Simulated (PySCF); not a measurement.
Species: trihydroxysilane, sum formula H4SiO3, charge 0, multiplicity 1. SMILES: O[SiH](O)O
Geometry from a B3LYP-D3(BJ)/def2-TZVP (unnamed code) optimisation:
```
Si
O 1 1.6348
H 2 0.9613 1 118.22
O 1 1.6377 2 109.18 3 45.11
H 4 0.9606 1 117.30 2 -147.25
O 1 1.6461 2 114.28 3 -72.19
H 6 0.9602 1 118.55 2 -64.93
H 1 1.4697 2 104.43 3 166.63
```

Dispersion corrections to the total energy (kcal/mol) from the dftd3 and dftd4 libraries through PySCF: D3(BJ) without and D4 with the three-body term, each with the damping fitted for the functional named.

```json
[
 {"functional": "BHLYP", "D3(BJ)": "[?]", "D4": "-3.57"},
 {"functional": "B2PLYP", "D3(BJ)": "[?]", "D4": "-2.10"},
 {"functional": "LC-wPBE", "D3(BJ)": "-2.68", "D4": "-3.37"},
 {"functional": "TPSS", "D3(BJ)": "-3.62", "D4": "-4.11"},
 {"functional": "B3LYP", "D3(BJ)": "-5.08", "D4": "-4.91"},
 {"functional": "PBE0", "D3(BJ)": "-2.47", "D4": "-2.52"},
 {"functional": "revPBE", "D3(BJ)": "[?]", "D4": "-9.95"}
]
```

Question: What belongs in the gaps?

Answer: 
- BHLYP, D3(BJ): -4.04
- B2PLYP, D3(BJ): -2.37
- revPBE, D3(BJ): -7.32
